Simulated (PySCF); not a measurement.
Where the electron goes

Species: C₆H₁₀O.
Cartesian coordinates in Å at the GFN2-xTB level; atoms count from 1:
```
atom  x, y, z in Å
C1     2.4593    0.1750    0.1444
O2     1.1277    0.6160    0.2124
C3     0.2661   -0.3124    0.8138
C4    -0.1561   -1.5316    0.0180
C5    -1.4412   -1.1971    0.0177
C6    -1.2417    0.0947    0.7688
C7    -1.5558    1.3674    0.0033
H8     2.5596   -0.7149   -0.4869
H9     2.8523   -0.0550    1.1434
H10    3.0322    0.9917   -0.2910
H11    0.6266   -0.5611    1.8261
H12    0.4037   -2.3632   -0.3698
H13   -2.3347   -1.6586   -0.3621
H14   -1.7127    0.1201    1.7551
H15   -1.1948    2.2331    0.5520
H16   -2.6305    1.4597   -0.1393
H17   -1.0671    1.3484   -0.9663
```

Computed, not measured: PySCF 2.14.0, density-fitted response routines, TDDFT PBE0/def2-SVPD, vertical, gas phase, core orbitals frozen in the response.

Frontier orbitals with the atoms that hold most of them (Löwdin shares over 4%, at most four atoms; ? is withheld):

```json
{"orbital": "LUMO+2", "ε (eV)": "1.24", "atoms": "C1 11%, C7 10%, H14 10%, C6 9%"}
{"orbital": "LUMO+1", "ε (eV)": "0.90", "atoms": "C1 19%, C4 10%, H11 8%, H9 7%"}
{"orbital": "LUMO", "ε (eV)": "?", "atoms": "?"}
{"orbital": "HOMO", "ε (eV)": "-7.26", "atoms": "O2 49%, C4 12%, C3 7%, C1 7%"}
{"orbital": "HOMO-1", "ε (eV)": "-7.44", "atoms": "?"}
{"orbital": "HOMO-2", "ε (eV)": "-8.72", "atoms": "C3 21%, C6 19%, O2 19%, C7 9%"}
{"orbital": "HOMO-3", "ε (eV)": "-9.14", "atoms": "C5 19%, C6 18%, O2 11%, C7 11%"}
```

Problem. Give the leading atoms of the LUMO.

Solution. C5 (bonded to 2 C and H) 35%; C4 (bonded to 2 C and H) 32%; H13 (bonded to C) 6%; H12 (bonded to C) 6%. By element: carbon 66% or more, hydrogen 12% or more.

Problem. Give the leading atoms of the HOMO-1.

Solution. C4 (bonded to 2 C and H) 30%; C5 (bonded to 2 C and H) 29%; C3 (bonded to 2 C, O and H) 8%; C6 (bonded to 3 C and H) 7%.

Problem. What is the LUMO energy, and the HOMO–LUMO gap?

Solution. ε(LUMO) = 0.12 eV; the gap is 7.38 eV (0.2712 hartree).

Problem. How does S1 compare with the orbital gap of 7.38 eV?

Solution. S1 is at 5.98 eV (f = 0.0018), 1.40 eV below the gap, made of HOMO→LUMO (91%). 

Problem. Give energy, strength and leading configuration of S1, S2, S3, S4 and S5, and follow the Löwdin shares of the leading atoms from the occupied to the empty orbital.

Solution. 
- S1 (5.98 eV, f 0.0018), HOMO→LUMO (91%): O2 49% → at most 6%, C4 12% → 32%, C5 at most 8% → 35%
- S2 (6.91 eV, f 0.145), HOMO-1→LUMO (74%): C4 30% → 32%, C5 29% → 35%
- S3 (7.00 eV, f 0.016), HOMO→LUMO+1 (95%): O2 49% → at most 8%, C4 12% → 10%, C1 7% → 19%
- S4 (7.26 eV, f 0.023), HOMO-1→LUMO+1 (82%): C4 30% → 10%, C5 29% → at most 8%, C1 at most 8% → 19%
- S5 (7.40 eV, f 0.077), HOMO-2→LUMO (72%): C3 21% → at most 6%, C6 19% → at most 6%, C5 at most 10% → 35%, C4 at most 10% → 32%

One conformer stands for the species.

Run time: the TDDFT PBE0/def2-SVPD run behind this (17 atoms in its input) took 34 s (wall time) on one thread of Intel Xeon Platinum 8375C, with a peak memory of 0.89 GiB. The host was shared with other jobs.
